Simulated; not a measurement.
Results of a calculation; reference values are marked as such.
Species: the berkelium ion Bk24+. Configuration: [Xe] 4f14 5d5. Code: a radial shooting solver on a logarithmic mesh with Libxc functionals. Model: Dirac Kohn-Sham, PBE, spin-unpolarised, spherical densities, finite nucleus; open shells fill j = l - 1/2 first; Fermi nuclear charge, rms radius 5.82 fm (estimated from 0.836 A^(1/3) + 0.57 fm).

Unscreened Slater integrals over Kohn-Sham orbitals (cm^-1). Large and small components are both included. Empty in this configuration: 6s1/2.

| integral | value |
|---|---|
| F0(5d5/2,5d5/2) | 277270 |
| F2(5d5/2,5d5/2) | 147470 |
| F4(5d5/2,5d5/2) | 102020 |
| F0(5d5/2,5d3/2) | 280620 |
| F2(5d5/2,5d3/2) | 149020 |
| G2(5d5/2,5d3/2) | 148420 |
| G4(5d5/2,5d3/2) | 102700 |
| F0(5d5/2,5p3/2) | 287380 |
| F2(5d5/2,5p3/2) | 152680 |
| G1(5d5/2,5p3/2) | 193070 |
| G3(5d5/2,5p3/2) | 123270 |
| F0(5d5/2,5p1/2) | 299170 |
| G3(5d5/2,5p1/2) | 114270 |
| F0(5d5/2,6s1/2) | 219250 |
| G2(5d5/2,6s1/2) | 38072 |
| F0(5d3/2,5d3/2) | 284160 |
| F2(5d3/2,5d3/2) | 150970 |
| F0(5d3/2,5p3/2) | 291260 |
| F2(5d3/2,5p3/2) | 155280 |
| G1(5d3/2,5p3/2) | 197050 |
| G3(5d3/2,5p3/2) | 126020 |
| F0(5d3/2,5p1/2) | 303840 |
| G1(5d3/2,5p1/2) | 189520 |
| F0(5d3/2,6s1/2) | 220640 |
| G2(5d3/2,6s1/2) | 35009 |
| F0(5p3/2,5p3/2) | 299180 |
| F2(5p3/2,5p3/2) | 161300 |
| F0(5p3/2,5p1/2) | 313150 |
| G2(5p3/2,5p1/2) | 157220 |
| F0(5p3/2,6s1/2) | 223410 |
| G1(5p3/2,6s1/2) | 26312 |
| F0(5p1/2,5p1/2) | 330700 |
| F0(5p1/2,6s1/2) | 228490 |
| G1(5p1/2,6s1/2) | 21990 |
| F0(6s1/2,6s1/2) | 192730 |

Timing: the run behind this needed 0.16 s on one thread (processor not recorded).
